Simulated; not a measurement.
Program: an electronic-structure code. Geometries: PBE0-D4/def2-TZVP. ΔE: electronic, gas phase. CCSD(T)/CBS adds triple-zeta CCSD(T) − MP2 to the extrapolated MP2 energy (def2 sets, frozen cores). DFT in def2-TZVPP. B3LYP here is the variant with VWN-RPA as its local correlation; programs differ in this. Elements past krypton have def2 core potentials. For Te outer-core shells are correlated without core-valence functions, which leaves a few kJ/mol of doubt a bond. One conformer a species, not always the lowest.

Consider the redistribution: `B[Si](O)(F)Cl` + `FC#C[TeH]` → `BC#CF` + `O[Si](F)(Cl)[TeH]`.

`B[Si](O)(F)Cl`:

Cartesian coordinates in Å:
```
B -1.044 -0.050 1.110
Si 0.358 0.229 -0.280
O 0.175 -0.768 -1.549
F 0.473 1.725 -0.818
Cl 2.128 -0.133 0.707
H -1.395 0.850 1.810
H -1.483 -1.141 1.306
H 0.787 -0.712 -2.286
```

`FC#C[TeH]`:

```xyz
5

F    -0.144    2.402   -0.989
C    -0.210    1.236   -0.490
C    -0.256    0.132   -0.019
Te   -0.504   -1.702    0.787
H     1.114   -2.068    0.712
```

`BC#CF`:

Cartesian coordinates in Å:
```
B -1.135 -0.142 0.209
C 0.326 0.040 -0.060
C 1.504 0.187 -0.277
F 2.738 0.342 -0.504
H -1.804 -0.780 -0.546
H -1.628 0.351 1.178
```

`O[Si](F)(Cl)[TeH]`:

Z-matrix (Å, degrees):
```
Si
F 1 1.580
Cl 1 2.039 2 106.8
O 1 1.622 2 104.7 3 -119.2
Te 1 2.473 2 112.0 3 121.6
H 4 0.959 1 118.1 2 173.0
H 5 1.656 1 90.9 2 -87.0
```

```json
{"level": "B97M-V", "ΔE (kJ/mol)": "-163.8", "difference from CCSD(T)/CBS": "-5.0"}
{"level": "B3LYP-D4", "ΔE (kJ/mol)": "-163.0", "difference from CCSD(T)/CBS": "-4.2"}
{"level": "r2SCANh-D4", "ΔE (kJ/mol)": "-171.5", "difference from CCSD(T)/CBS": "-12.7"}
{"level": "r2SCAN0-D4", "ΔE (kJ/mol)": "-170.7", "difference from CCSD(T)/CBS": "-11.9"}
{"level": "BHLYP-D4", "ΔE (kJ/mol)": "-164.0", "difference from CCSD(T)/CBS": "-5.2"}
{"level": "PBE-QIDH", "ΔE (kJ/mol)": "-162.5", "difference from CCSD(T)/CBS": "-3.7"}
{"level": "r2SCAN", "ΔE (kJ/mol)": "-171.6", "difference from CCSD(T)/CBS": "-12.8"}
{"level": "CAM-B3LYP", "ΔE (kJ/mol)": "-155.7", "difference from CCSD(T)/CBS": "3.1"}
{"level": "LC-ωPBE", "ΔE (kJ/mol)": "-151.0", "difference from CCSD(T)/CBS": "7.8"}
{"level": "CCSD/def2-SVP", "ΔE (kJ/mol)": "-150.9", "difference from CCSD(T)/CBS": "7.9"}
{"level": "MP2/def2-TZVPP", "ΔE (kJ/mol)": "-160.9", "difference from CCSD(T)/CBS": "-2.1"}
{"level": "CCSD/def2-TZVPP", "ΔE (kJ/mol)": "-149.0", "difference from CCSD(T)/CBS": "9.8"}
{"level": "HF/def2-QZVPP", "ΔE (kJ/mol)": "-153.6", "difference from CCSD(T)/CBS": "5.2"}
{"level": "MP2/def2-QZVPP", "ΔE (kJ/mol)": "-165.6", "difference from CCSD(T)/CBS": "-6.8"}
{"level": "HF/CBS(def2)", "ΔE (kJ/mol)": "-153.6", "difference from CCSD(T)/CBS": "5.2"}
{"level": "CCSD/CBS(def2)", "ΔE (kJ/mol)": "-156.9", "difference from CCSD(T)/CBS": "1.9"}
{"level": "CCSD(T)/CBS", "ΔE (kJ/mol)": "-158.8", "difference from CCSD(T)/CBS": "0"}
```

Largest T1 diagnostic among the species: 0.014.

At CCSD(T), def2-SVP lies +6.5 kJ/mol from the extrapolated value and def2-TZVPP +7.9 kJ/mol. Leaving LDA and LC-ωPBE aside and taking each functional with its dispersion term where it has one, the values, not all of them listed here, spread over 18.2 kJ/mol, from r2SCAN-D4 to ωB97X-V. LDA lies −8.1 kJ/mol from PBE without D4.

CCSD(T)/CBS has its own doubt, a few kJ/mol and more with outer-core shells, so smaller differences from it don't rank the levels.

Wall-clock times of runs on species here (5 to 8 atoms): LC-wPBE/def2-TZVPP single point (4 runs), 1.6 to 5.5 s each; CCSD(T)/def2-SVP single point (4 runs), 1.1 to 7.5 s each; r2SCANh-D4/def2-TZVPP single point (4 runs), 2.7 to 7.5 s each; wB97X-V/def2-TZVPP single point (4 runs), 4.5 to 11 s each; MP2/def2-QZVPP single point (4 runs), 7.5 to 22 s each; PBE0-D4/def2-TZVP vibrational analysis (4 runs), 44 s to 3.1 min each. They ran on 2 to 4 threads of various Arm Neoverse and Intel Xeon processors. The hosts were shared with other jobs. The program was a development build.
